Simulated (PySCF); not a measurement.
# Magnetisability: `C[NH](C)->[Al]([CH3])([CH3])[CH3]`, C$_{5}$H$_{16}$AlN

Geometry:
```json
{"atom": "Al1", "x (Å)": "-0.165", "y (Å)": "-0.001", "z (Å)": "-0.951"}
{"atom": "N2", "x (Å)": "-0.196", "y (Å)": "-0.007", "z (Å)": "1.165"}
{"atom": "C3", "x (Å)": "0.326", "y (Å)": "1.211", "z (Å)": "1.762"}
{"atom": "C4", "x (Å)": "0.429", "y (Å)": "-1.195", "z (Å)": "1.724"}
{"atom": "H5", "x (Å)": "-1.196", "y (Å)": "-0.053", "z (Å)": "1.352"}
{"atom": "H6", "x (Å)": "-0.176", "y (Å)": "2.069", "z (Å)": "1.320"}
{"atom": "H7", "x (Å)": "1.388", "y (Å)": "1.284", "z (Å)": "1.535"}
{"atom": "H8", "x (Å)": "0.192", "y (Å)": "1.230", "z (Å)": "2.849"}
{"atom": "H9", "x (Å)": "0.294", "y (Å)": "-1.262", "z (Å)": "2.809"}
{"atom": "H10", "x (Å)": "0.005", "y (Å)": "-2.076", "z (Å)": "1.250"}
{"atom": "H11", "x (Å)": "1.494", "y (Å)": "-1.166", "z (Å)": "1.501"}
{"atom": "C12", "x (Å)": "1.810", "y (Å)": "0.002", "z (Å)": "-1.300"}
{"atom": "H13", "x (Å)": "1.983", "y (Å)": "0.129", "z (Å)": "-2.374"}
{"atom": "H14", "x (Å)": "2.317", "y (Å)": "-0.932", "z (Å)": "-1.034"}
{"atom": "H15", "x (Å)": "2.373", "y (Å)": "0.810", "z (Å)": "-0.820"}
{"atom": "C16", "x (Å)": "-1.198", "y (Å)": "1.693", "z (Å)": "-1.270"}
{"atom": "H17", "x (Å)": "-2.080", "y (Å)": "1.843", "z (Å)": "-0.637"}
{"atom": "H18", "x (Å)": "-1.581", "y (Å)": "1.680", "z (Å)": "-2.297"}
{"atom": "H19", "x (Å)": "-0.605", "y (Å)": "2.611", "z (Å)": "-1.197"}
{"atom": "C20", "x (Å)": "-1.186", "y (Å)": "-1.703", "z (Å)": "-1.268"}
{"atom": "H21", "x (Å)": "-2.049", "y (Å)": "-1.873", "z (Å)": "-0.613"}
{"atom": "H22", "x (Å)": "-0.582", "y (Å)": "-2.616", "z (Å)": "-1.225"}
{"atom": "H23", "x (Å)": "-1.598", "y (Å)": "-1.680", "z (Å)": "-2.283"}
```

Level of theory: GIAO KT1/def2-SVP magnetisability, rotational g tensor and spin-rotation constants, non-relativistic, gas phase (PySCF 2.14.0). Geometry: GFN2-xTB.

Q: How diamagnetic is it, and how anisotropic?

A: Isotropic -1656 × 10⁻³⁰ J/T², or -99.7 × 10⁻⁶ cm³/mol; principal values -1689, -1653, -1627 × 10⁻³⁰ J/T², anisotropy 53 × 10⁻³⁰ J/T² (root of half the summed squared differences of the principal values). The susceptibility is in cgs units.

Q: Split it along the inertial axes a, b, c into diamagnetic and paramagnetic parts about the centre of mass, with the quadrupole moment.

A: 
```csv
axis,χ (10⁻⁶ cm³/mol),diamagnetic (10⁻⁶ cm³/mol),paramagnetic (10⁻⁶ cm³/mol),summed x² of all electrons (Å²),quadrupole Θ (D Å)
a,-99.4,-794.1,694.7,149.9,+5.79
b,-101.7,-978.2,876.5,106.5,-3.12
c,-98.1,-1087.6,989.5,80.7,-2.67
```
Anisotropies 2χaa − χbb − χcc = +0.9 and 2χbb − χaa − χcc = -5.8 × 10⁻⁶ cm³/mol. Θ is traceless in Buckingham's convention.

Q: And the rotational g tensor?

A: 
| axis | rotational constant (GHz) | g | nuclear part | electronic part |
| --- | --- | --- | --- | --- |
| a | 2.0065 | -0.0021 | 0.6528 | -0.6549 |
| b | 1.5108 | +0.0038 | 0.6259 | -0.6221 |
| c | 1.3431 | +0.0009 | 0.6253 | -0.6244 |

Asymmetric top; isotopes 27Al, 12C, 1H, 14N; no vibrational averaging.

The PySCF run behind this (23 atoms in its input) took 72 s on one thread of AMD EPYC 7R43, with a peak memory of 0.67 GiB. The host was shared, so the time is rough.
